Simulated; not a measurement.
Reactions of `[NH2][Sc]([OH])[Cl]`.

Gas-phase electronic energies from the program, PBE0-D4/def2-TZVP geometries. CCSD(T)/CBS adds triple-zeta CCSD(T) − MP2 to the extrapolated MP2 energy (def2 sets, frozen cores). This one scheme is used for every species. Functionals use def2-TZVPP. For Sc outer-core shells are correlated without core-valence functions, which leaves a few kJ/mol of doubt a bond. Scalar relativity is left out up to krypton. One conformer a species, not always the lowest.

| reaction | CCSD(T)/CBS(def2) (kJ/mol) |
| --- | --- |
| `[NH2][Sc]([OH])[Cl]` + NH₃ → `[NH2][Sc]([NH2])[OH]` + HCl | 129 |
| `[NH2][Sc]([OH])[Cl]` + H–F → `[OH][Sc]([F])[Cl]` + NH₃ | -112 |
| `[NH2][Sc]([OH])[Cl]` + H₂O → `[OH][Sc]([OH])[Cl]` + NH₃ | -68 |
| `[NH2][Sc]([OH])[Cl]` + `FB1CC1F` → `[NH2][Sc]([OH])[F]` + `FB1CC1Cl` | -38 |
| `[NH2][Sc]([OH])[Cl]` + silanol → `[NH2][Sc]([OH])[O][SiH3]` + HCl | 22 |
| `[NH2][Sc]([OH])[Cl]` + HCl → `[OH][Sc]([Cl])[Cl]` + NH₃ | -110 |
| `[NH2][Sc]([OH])[Cl]` + HCl → `[NH2][Sc]([Cl])[Cl]` + H₂O | ? |
| `[NH2][Sc]([OH])[Cl]` + H₂O → `[NH2][Sc]([OH])[OH]` + HCl | 54 |
| `[NH2][Sc]([OH])[Cl]` + CH₃OH → `C[O][Sc]([NH2])[OH]` + HCl | ? |
| `[NH2][Sc]([OH])[Cl]` + H–F → `[NH2][Sc]([OH])[F]` + HCl | ? |

Problem. Fill in the missing values. (Best estimate.)

Solution. Computed: `[NH2][Sc]([OH])[Cl]` + HCl → `[NH2][Sc]([Cl])[Cl]` + H₂O: -43.6 kJ/mol; `[NH2][Sc]([OH])[Cl]` + CH₃OH → `C[O][Sc]([NH2])[OH]` + HCl: +45.2 kJ/mol; `[NH2][Sc]([OH])[Cl]` + H–F → `[NH2][Sc]([OH])[F]` + HCl: +3.2 kJ/mol.

Largest T1 diagnostic: 0.016, for `[NH2][Sc]([OH])[F]`.

Wall times of runs on species here (2 to 11 atoms): PBE0-D4/def2-TZVPP single point (18 runs), 0.15 to 4.4 s each on 2 to 4 threads, plus one NVIDIA H100 GPU for 2 of the runs; PBE0-D4/def2-TZVP vibrational analysis (18 runs), 0.8 s to 2.5 min each on 2 to 4 threads, plus one NVIDIA H100 GPU for 2 of the runs. They ran on various AMD EPYC and Arm Neoverse processors (where recorded). Some hosts and some GPUs were shared, so the times are rough. The program was a development build.
